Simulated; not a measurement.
All-electron atom: Ac XXII in [Xe] 4f14 (the NIST ground configuration).

Method: non-relativistic Kohn-Sham, LDA (Slater exchange, Perdew-Wang correlation), spin-unpolarised, spherical densities, point nucleus; relativity is left out, which matters for an element this heavy; computed with a radial shooting solver on a logarithmic mesh with Libxc functionals.

Energy parts (hartree):
total: -23558.7960
kinetic: 23552.8130
electron-nucleus: -54738.2830
Hartree: 8011.1802
exchange-correlation: -384.5062

Orbitals (lengths in bohr, moments of r in powers of bohr):
orbital,occ.,eigenvalue (hartree),<r^2>
1s,2,-3460.520,0.0003862
2s,2,-609.9490,0.005944
2p,6,-590.1271,0.004367
3s,2,-164.2608,0.03600
3p,6,-154.6188,0.03288
3d,10,-136.5819,0.02494
4s,2,-52.65349,0.1628
4p,6,-48.25657,0.1637
4d,10,-40.07059,0.1632
4f,14,-28.77982,0.1552
5s,2,-22.79174,0.6231
5p,6,-20.99708,0.6615
5d,0,-17.78504,0.7505
6s,0,-12.75537,1.796

The highest occupied level is 5p at -571.36 eV. Virial ratio -V/T = 2.00025. For comparison, the ionisation energy in NIST's Atomic Spectra Database is 610 eV (theoretical). In exact Kohn-Sham theory the highest level is minus the ionisation energy, but local and semilocal functionals leave it too shallow, through self-interaction and a potential that decays too fast; potentials with the right tail come closer.

Cost: the run behind this took 0.15 s (wall time) on one thread (processor not recorded).
